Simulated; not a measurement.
C3H10AlN, SMILES `CC[N](C)[AlH2]`. Charge 0, multiplicity 1.

```xyz
15

C    -0.951   -0.420    1.645
C     0.135    0.364    0.945
N     0.245    0.096   -0.471
C     1.305    0.880   -1.068
Al   -0.711   -1.011   -1.483
H    -0.971   -0.165    2.707
H    -0.786   -1.498    1.562
H    -1.938   -0.201    1.228
H     1.102    0.153    1.430
H    -0.041    1.441    1.098
H     1.385    0.675   -2.138
H     1.126    1.958   -0.945
H     2.278    0.658   -0.609
H    -0.296   -1.036   -3.012
H    -1.882   -1.893   -0.889
```

(1) Give the diagnostics of a CCSD(T)/def2-TZVPP run (frozen core). (Best estimate.)

## Answers

(1) The calculation gave: T1 = 0.0120, largest single amplitude 0.042, largest double 0.027, (T) share of the correlation energy 3.7 %, 9 CCSD cycles. The RHF solution is stable towards an unrestricted one. T1 lies under the customary mark of 0.02 for closed shells.
